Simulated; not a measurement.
Ideal-gas functions of `FB(Cl)B1O[SiH]1F` at 600 K and 1 bar, from a frequency run at PBE0-D4/def2-TZVP.

Molar mass 140.17 g/mol, point group C1 (symmetry number 1), electronic degeneracy 1, moments of inertia 147.877, 627.847, 724.234 u Å². Harmonic wavenumbers (cm⁻¹, unscaled): 45, 66, 128, 197, 259, 289, 446, 493, 553, 561, 723, 811, 842, 947, 1010, 1298, 1428, 2276.

Use S(trans) = R[1.5 ln M + 2.5 ln T − 1.1517]; rotational temperatures θ = 24.2544 K / I; S(rot) = R[ln(√π/σ · √(T³/θAθBθC)) + 1.5]; for each mode x = 1.438777 ν̃/T, S = R[x/(eˣ − 1) − ln(1 − e⁻ˣ)] and H = RT x/(eˣ − 1); 1 cm⁻¹ = 0.0119627 kJ/mol; R = 8.31446 J/(mol·K).

By hand: the entropy, in J/(mol·K).

Translation 185.0. Rotation: θ = 0.164, 0.0386, 0.0335 K, giving 132.2. Vibration, mode by mode: 26.83, 23.65, 18.17, 14.63, 12.41, 11.53, 8.14, 7.39, 6.55, 6.45, 4.71, 3.98, 3.75, 3.08, 2.73, 1.58, 1.23, 0.23, in all 157.0. Electronic 0.0. Sum 474.2 J/(mol·K).

By hand: H − E and G − E in kJ/mol, counted from the electronic energy.

Zero-point energy ½ × 12372 × 0.0119627 = 74.0; thermal vibration 43.6; translation, rotation and pV give 4 RT = 20.0. H − E = 137.6 kJ/mol, and G − E = 137.6 − 600 × 474.2/1000 = -146.9 kJ/mol.

Vibration gives 33 % of the entropy, 68.6 J/(mol·K) of it from the modes under 150 cm⁻¹: soft modes count most, and the harmonic formula is weakest for them. The sum counts one conformer and one mirror image; others add a mixing term.

Wall times of runs on this molecule (8 atoms): PBE0-D4/def2-TZVP relaxation, 77 s; PBE0-D4/def2-TZVP vibrational analysis, 2.5 min. They ran on 4 threads of Arm Neoverse V1. The hosts were shared, and the program was a development build.
